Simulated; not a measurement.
Values are calculated unless marked as measured or tabulated.
Question: The mean radii <r> (bohr) of the occupied orbitals of an atom or ion are listed with their occupations. Level of theory: Dirac Kohn-Sham, relativistic LDA (MacDonald-Vosko exchange, VWN5 correlation), spin-unpolarised, spherical densities, finite nucleus; Fermi nuclear charge, rms radius of each element as measured or else 0.836 A^(1/3) + 0.57 fm (a radial shooting solver on a logarithmic mesh with Libxc functionals).

orbital  occ.      <r>
1s1/2       2  0.01395
2s1/2       2  0.05777
2p1/2       2  0.04683
2p3/2       4  0.05686
3s1/2       2   0.1502
3p1/2       2   0.1410
3p3/2       4   0.1591
3d3/2       4   0.1371
3d5/2       6   0.1424
4s1/2       2   0.3258
4p1/2       2   0.3238
4p3/2       4   0.3593
4d3/2       4   0.3553
4d5/2       6   0.3658
4f5/2       6   0.3529
4f7/2       8   0.3579
5s1/2       2   0.6529
5p1/2       2   0.6711
5p3/2       4   0.7297
5d3/2       1   0.7742

Name the element and its charge. Open shells, if any, fill j = l - 1/2 first.

Answer: Z = 91, protactinium, charge +22: Pa22+ in [Xe] 4f14 5d1. The 1s radius gives Z: for a bare nucleus <r> = (2 gamma + 1)/(2Z) with gamma = sqrt(1 - (Z/c)^2), 0.01371 bohr for Z = 91, and screening makes it slightly larger (0.01395 here). The occupations add up to 69, and the charge is Z minus that.

Timing: the calculation behind this needed 0.14 s (wall time) on one thread (processor not recorded).
